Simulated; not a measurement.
Excited configurations of Hs9+: one electron is placed in a higher orbital outside [Rn] 5f12. The ground configuration is [Rn] 5f13. Calculated with a radial shooting solver on a logarithmic mesh with Libxc functionals: non-relativistic Kohn-Sham, r2SCAN, spin-polarised, spherical densities, point nucleus; open shells are filled with parallel spins first (spin-orbit coupling, left out, can overturn this in heavy ions); meta-GGA in the generalised Kohn-Sham scheme; relativity is left out, which matters for an element this heavy. Excitation = E - E(ground); binding = E(ion) - E, where the ion is the core of charge +10; n* = 10/sqrt(2 binding) in atomic units, and the quantum defect is n - n*.

outer orbital  excitation (eV)  binding (eV)     n*  quantum defect  eigenvalue (eV)  <r> (bohr)
6d                      74.741        127.82  3.263           2.737          -120.55       1.450
6f                      120.79        81.775  4.079           1.921          -76.695       1.941
7s                      106.42        96.142  3.762           3.238          -92.412       2.196
7p                      116.27        86.294  3.971           3.029          -82.744       2.358
7d                      132.39        70.171  4.403           2.597          -66.893       2.718
7f                      150.66        51.903  5.120           1.880          -49.208       3.407

The Delta-SCF ionisation energy is 202.56 eV (NIST Atomic Spectra Database: 174 eV, theoretical). Self-interaction in the functional shifts the binding energies and quantum defects, so they are the method's values and not measured ones. Relativity is left out here, which matters for elements this heavy. Open shells are spherical and high-spin; term and fine-structure splittings are not resolved.

Timing: 8 timed runs behind this took 0.22 to 0.27 s of wall time each (median 0.23 s), on one thread (processor not recorded).
